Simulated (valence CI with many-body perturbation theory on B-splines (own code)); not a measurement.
# Which ion has this spectrum?

A relativistic CI+MBPT calculation for an atom or ion with 34 electrons gives these levels (eV):

```tsv
J	Parity	E	g
2	even	0.00	1.33
0	even	13.71	
2	odd	250.51	1.05
0	odd	255.21	
1	odd	256.59	1.09
3	odd	256.96	1.07
4	odd	348.53	1.25
2	odd	355.71	1.22
3	odd	370.85	1.21
1	odd	377.11	1.06
1	even	484.13	1.49
2	even	490.37	1.15
2	even	506.05	0.77
0	even	520.61
```

The energies are calculated, and their last digits are not significant.

(1) Which is it?
A. Fm66+
B. Es65+
C. No68+
D. Cf64+

Answers

(1) A. Fm66+, ground level (4s^2 4p1/2^2 4p3/2^2) J=2.

The calculation behind this took 11 min on one thread of Intel Xeon at 2.3 GHz. The host was shared with other jobs.
